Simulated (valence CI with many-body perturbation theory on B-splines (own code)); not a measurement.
**Energy levels of Rf⁷²⁺**

Method: configuration interaction combined with many-body perturbation theory (CI+MBPT): four valence electrons over a frozen Dirac-Fock core [Ar] 3d10, radial functions for each j: 11 s, 11 p, 10 d, 8 f, 5 g, 2 h, with the one-electron correlation potential Σ1, the two-electron term Σ2, the three-electron term Σ3, Breit, model QED; selected CI, second order for the rest, scaled by the run's own slope (own B-spline code, finite nucleus).

The last digits are not significant, and no measured levels were compared; by estimate large intervals hold to a few tenths of a per cent, small ones and those within an open d or f shell to about a per cent. Among the levels kept, up to 610 cm⁻¹ of a level comes from second order outside the variational space, and about a tenth of that is noise between levels of different J, which matters for small intervals.

Levels 46 to 90 of 170, with energies above the lowest level, (4s^2 4p1/2^2) J=0. "Leading %" is the weight of the configuration and term that name the level; weights of strongly mixed levels are sums over their largest components and can fall short. In the jj column 3d3/2^4 stands for four electrons in 3d with j = 3/2. Lifetimes count E1, E2, E3, M1 and M2 decay at the calculated energies, and are blank where another channel may lead or the interval is too uncertain; long ones can be off by a factor of two.

```
No.  Configuration  Term  J  E (eV)  Leading %  Lifetime  Second component      g                    Leading jj
 46        4s4p²4d    ¹F  3  1694.0         25   60.5 fs   18 % 4s4p²4d ³G  1.121   4s 4p1/2 4p3/2 4d3/2 (99 %)
 47        4s4p²4d    ³D  1  1695.4         21   58.5 fs   16 % 4s4p²4d ³P  1.219   4s 4p1/2 4p3/2 4d3/2 (99 %)
 48        4s4p²4d    ³D  2  1697.7         30   46.5 fs   18 % 4s4p²4d ⁵P  1.344   4s 4p1/2 4p3/2 4d3/2 (95 %)
 49        4s4p²4d    ³D  1  1699.0         38   59.4 fs   21 % 4s4p²4d ⁵P  1.217   4s 4p1/2 4p3/2 4d3/2 (99 %)
 50        4s4p²4d    ³G  3  1699.2         28   60.2 fs   17 % 4s4p²4d ³F  1.075   4s 4p1/2 4p3/2 4d3/2 (98 %)
 51        4s4p²4d    ³D  1  1720.2         38   30.2 fs   25 % 4s4p²4d ¹P  0.998   4s 4p1/2 4p3/2 4d3/2 (98 %)
 52        4s4p²4d    ³F  2  1722.7         31   30.7 fs   18 % 4s4p²4d ¹D  0.995   4s 4p1/2 4p3/2 4d3/2 (90 %)
 53        4s4p²4d    ³P  0  1724.6         69   34.0 fs   16 % 4s4p²4d ¹S          4s 4p1/2 4p3/2 4d3/2 (84 %)
 54        4s4p²4d    ⁵D  4  1773.5         46   12.7 ps   34 % 4s4p²4d ⁵F  1.380  4s 4p1/2 4p3/2 4d5/2 (100 %)
 55        4s4p²4d    ³G  5  1790.4         63   23.0 ps   36 % 4s4p²4d ⁵F  1.259   4s 4p1/2 4p3/2 4d5/2 (99 %)
 56         4s²4d²    ³F  2  1790.9         37   38.8 fs    17 % 4s²4d² ¹D  0.974           4s^2 4d3/2^2 (58 %)
 57        4s4p²4d    ³P  2  1791.6         25   61.7 fs    24 % 4s²4d² ³F  1.193   4s 4p1/2 4p3/2 4d5/2 (63 %)
 58        4s4p²4d    ³F  3  1800.0         40    448 fs   26 % 4s4p²4d ⁵P  1.287   4s 4p1/2 4p3/2 4d5/2 (98 %)
 59         4s²4d²    ³P  0  1806.4         57   24.9 fs    32 % 4s²4d² ¹S                  4s^2 4d3/2^2 (90 %)
 60        4s4p²4d    ³D  3  1806.9         62    280 fs   10 % 4s4p²4d ⁵D  1.294   4s 4p1/2 4p3/2 4d5/2 (98 %)
 61        4s4p²4d    ³P  1  1808.7         34    512 fs   28 % 4s4p²4d ³D  1.158   4s 4p1/2 4p3/2 4d5/2 (98 %)
 62        4s4p²4d    ³F  4  1811.0         39    377 fs   38 % 4s4p²4d ¹G  1.157   4s 4p1/2 4p3/2 4d5/2 (96 %)
 63        4s4p²4d    ¹D  2  1812.9         34    215 fs   16 % 4s4p²4d ³F  1.091   4s 4p1/2 4p3/2 4d5/2 (95 %)
 64        4s4p²4d    ³D  3  1818.0         42   75.2 fs   26 % 4s4p²4d ³F  1.234   4s 4p1/2 4p3/2 4d5/2 (98 %)
 65        4s4p²4d    ³F  4  1821.0         58    118 fs   25 % 4s4p²4d ³G  1.174   4s 4p1/2 4p3/2 4d5/2 (95 %)
 66        4s4p²4d    ³D  1  1822.8         38    162 fs   24 % 4s4p²4d ¹P  0.935   4s 4p1/2 4p3/2 4d5/2 (96 %)
 67        4s4p²4d    ³S  1  1832.6         29    161 fs   16 % 4s4p²4d ³D  1.320   4s 4p1/2 4p3/2 4d5/2 (97 %)
 68        4s4p²4d    ³P  0  1833.2         51    273 fs   42 % 4s4p²4d ¹S          4s 4p1/2 4p3/2 4d5/2 (95 %)
 69        4s4p²4d    ³D  2  1834.7         39   92.9 fs   26 % 4s4p²4d ¹D  1.161   4s 4p1/2 4p3/2 4d5/2 (95 %)
 70        4s4p²4d    ¹F  3  1836.5         45   88.6 fs   26 % 4s4p²4d ³F  1.063   4s 4p1/2 4p3/2 4d5/2 (95 %)
 71        4s4p²4d    ³P  2  1839.3         43   71.4 fs   17 % 4s4p²4d ³F  1.180   4s 4p1/2 4p3/2 4d5/2 (96 %)
 72          4p³4d   ³D°  2  1876.8         29    202 fs    18 % 4p³4d ³F°  1.027    4p1/2^2 4p3/2 4d3/2 (92 %)
 73          4p³4d   ³P°  0  1882.6         61    166 fs    22 % 4p³4d ⁵D°           4p1/2^2 4p3/2 4d3/2 (93 %)
 74          4p³4d   ³D°  1  1887.0         34    136 fs    27 % 4p³4d ³P°  1.076    4p1/2^2 4p3/2 4d3/2 (96 %)
 75          4p³4d   ³F°  3  1888.3         27    105 fs    21 % 4p³4d ³G°  1.067    4p1/2^2 4p3/2 4d3/2 (96 %)
 76         4s²4d²    ³F  3  1897.5         56   79.0 fs   19 % 4s²4p4f ³F  1.039       4s^2 4d3/2 4d5/2 (56 %)
 77         4s²4d²    ¹G  4  1899.5         42   79.5 fs   23 % 4s²4p4f ³G  1.036       4s^2 4d3/2 4d5/2 (53 %)
 78         4s²4d²    ³P  2  1906.3         29   66.4 fs   18 % 4s²4p4f ³F  1.051       4s^2 4d3/2 4d5/2 (60 %)
 79         4s²4d²    ³P  1  1913.3         92   47.0 fs                    1.463       4s^2 4d3/2 4d5/2 (92 %)
 80         4s²4d²    ³F  3  1914.6         37   95.7 fs   26 % 4s²4p4f ³F  1.012       4s^2 4p3/2 4f5/2 (58 %)
 81        4s²4p4f    ³D  2  1917.8         32    121 fs   30 % 4s²4p4f ³F  1.004       4s^2 4p3/2 4f5/2 (65 %)
 82        4s²4p4f    ³D  1  1918.4         96    612 fs                    0.514       4s^2 4p3/2 4f5/2 (96 %)
 83        4s4p4d²   ⁵G°  2  1928.5         53    161 fs  34 % 4s4p4d² ³F°  0.536       4s 4p1/2 4d3/2^2 (96 %)
 84        4s²4p4f    ³G  4  1929.0         34    113 fs    27 % 4s²4d² ¹G  1.081       4s^2 4p3/2 4f5/2 (49 %)
 85        4s4p4d²   ³G°  3  1944.0         24    157 fs  23 % 4s4p4d² ⁵G°  0.979       4s 4p1/2 4d3/2^2 (97 %)
 86        4s²4p4f    ³G  5  1948.7         98   1.32 ps                    1.190       4s^2 4p3/2 4f7/2 (98 %)
 87        4s²4p4f    ³D  3  1949.1         42   1.38 ps   37 % 4s²4p4f ¹F  1.146       4s^2 4p3/2 4f7/2 (98 %)
 88        4s²4p4f    ³F  4  1950.9         49    687 fs   38 % 4s²4p4f ¹G  1.139       4s^2 4p3/2 4f7/2 (80 %)
 89        4s4p4d²   ³P°  0  1959.8         49   52.7 fs  42 % 4s4p4d² ⁵D°              4s 4p1/2 4d3/2^2 (93 %)
 90        4s²4p4f    ¹D  2  1961.9         56   1.10 ps   34 % 4s²4p4f ³D  1.050       4s^2 4p3/2 4f7/2 (95 %)
```

Where two levels of one J and parity lie close, their mixing, g and order are uncertain.

Cost: the calculation behind this took 2.5 min (wall time) on one thread of Arm Neoverse V1. The host was shared, so the time is rough.
